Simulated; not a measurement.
The numbers below are computed, except where a source is named.
Species: Er V. Configuration: [Kr] 4d10 4f10 5s2 5p5.75 5f0.25 (fractional occupations, a model configuration). Level of theory: scalar-relativistic Kohn-Sham, exchange-only LDA, spin-unpolarised, spherical densities, point nucleus (a radial shooting solver on a logarithmic mesh with Libxc functionals).

Unscreened Slater integrals over Kohn-Sham orbitals (eV). Empty in this configuration: 5d.

F0(5f,5f): 6.6945
F2(5f,5f): 3.5769
F4(5f,5f): 2.3725
F6(5f,5f): 1.7497
F0(5f,4f): 8.8209
F2(5f,4f): 1.0511
F4(5f,4f): 0.40796
F6(5f,4f): 0.25126
G0(5f,4f): 0.39503
G2(5f,4f): 0.38614
G4(5f,4f): 0.27587
G6(5f,4f): 0.20724
F0(5f,5p): 8.4518
F2(5f,5p): 2.1358
G2(5f,5p): 0.78732
G4(5f,5p): 0.54672
F0(5f,5s): 8.5322
G3(5f,5s): 0.35028
F0(5f,5d): 8.1873
F2(5f,5d): 3.0040
F4(5f,5d): 1.6735
G1(5f,5d): 2.6203
G3(5f,5d): 1.6145
G5(5f,5d): 1.1453
F0(4f,4f): 34.669
F2(4f,4f): 16.515
F4(4f,4f): 10.367
F6(4f,4f): 7.4594
F0(4f,5p): 21.415
F2(4f,5p): 7.2415
G2(4f,5p): 3.5278
G4(4f,5p): 2.7837
F0(4f,5s): 23.885
G3(4f,5s): 4.2019
F0(4f,5d): 16.628
F2(4f,5d): 4.3044
F4(4f,5d): 2.1178
G1(4f,5d): 1.8934
G3(4f,5d): 1.5999
G5(4f,5d): 1.2352
F0(5p,5p): 17.757
F2(5p,5p): 9.6150
F0(5p,5s): 18.900
G1(5p,5s): 12.689
F0(5p,5d): 14.870
F2(5p,5d): 7.4223
G1(5p,5d): 8.8362
G3(5p,5d): 5.4950
F0(5s,5s): 20.376
F0(5s,5d): 15.448
G2(5s,5d): 5.7373
F0(5d,5d): 13.157
F2(5d,5d): 6.9959
F4(5d,5d): 4.6758

Derived for the open shells (J is the average intra-shell exchange parameter used in DFT+U). 4f: F4/F2 = 0.628, F6/F2 = 0.452, J = (286 F2 + 195 F4 + 250 F6)/6435 = 1.338 eV. 5p: J = F2/5 = 1.923 eV. 5f: F4/F2 = 0.663, F6/F2 = 0.489, J = (286 F2 + 195 F4 + 250 F6)/6435 = 0.2988 eV.

The calculation behind this took 0.23 s of wall time on one thread of Arm Neoverse N1. The host was shared with other jobs.
